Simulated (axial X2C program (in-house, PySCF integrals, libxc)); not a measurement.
**NhH: from the spin-free to the two-component result**

Computed with an in-house relativistic program for diatomic molecules. Spin-free means the one-electron spin-free X2C Hamiltonian; two-component (2c) means X2C with spin–orbit coupling and atomic mean-field two-electron Coulomb and Gaunt terms, so the difference of the two also holds small scalar two-electron terms. Basis: Nh dyall-cv3z [14s16p11d8f1g], H dyall-v3z [6s2p1d] (cores contracted in-house); Gaussian nuclei, density fitting, unrestricted open shells. Masses: Nh 286 u (mass number), H 1.008 u.

Spin-free state: M_S = 0, Λ = 0 (closed shell); fragments Nh + H.

```csv
level,Re (Å),ωe (cm⁻¹),De (eV),μ (D)
PBE0,1.999,1277.9,2.365,-2.56
HF,2.012,1251.0,1.438,-2.94
MP2,1.976,1324.4,2.235,n/a
CCSD,2.005,1257.0,2.427,n/a
CCSD(T),2.005,1255.4,2.456,n/a
BP86,2.024,1231.2,2.573,-2.56
```

Correlated methods: 14 electrons correlated (number of frozen shells: Nh 6 s, 5 p, 3 d, 2 f; H none), 182 virtual spin orbitals or spinors in MP2, 90 natural virtuals in coupled cluster.

Dipoles are positive if H is the positive end.

Two-component determinant lowest at the distance of the search:

Ω = 0 (closed shell); fragments Nh + H.

```csv
level,Re (Å),ωe (cm⁻¹),De (eV),μ (D)
PBE0,1.763,1508.5,1.483,0.01
HF,1.709,1685.2,0.459,0.43
MP2,1.759,1501.7,1.289,n/a
CCSD,1.773,1437.5,1.416,n/a
CCSD(T),1.785,1391.1,1.470,n/a
BP86,1.813,1370.7,1.735,-0.26
```

(1) From the two tables, how do the constants change at the CCSD(T) level (2c against spin-free)?

The state is one determinant whose occupation by symmetry is held fixed; it was picked as the lowest of a PBE0 search that is not exhaustive. The closed shell is kept restricted, so the energy runs too high when the bond is stretched far. Dissociation energies refer to the lowest single-determinant-based atoms at the same level and basis. Coupled cluster ran in a truncated set of natural virtual spinors; the MP2 energy of the rest was added. (T) has no such correction and the atoms are truncated less, which lowers De at CCSD(T) by a hundredth of an eV or more. Without a current term, density functionals place determinants with orbital angular momentum somewhat too high.

Answers

(1) At the CCSD(T) level Re goes down by 0.220 Å and ωe increases by 135.7 cm⁻¹; De changes by -0.986 eV.

Time and hardware: 10 timed runs behind this (inputs of 2 atoms) took 2.1 to 65 s of wall time each (median 3.7 s), on one thread of Intel Xeon at 2.3 GHz. The hosts were shared, so the times are rough.
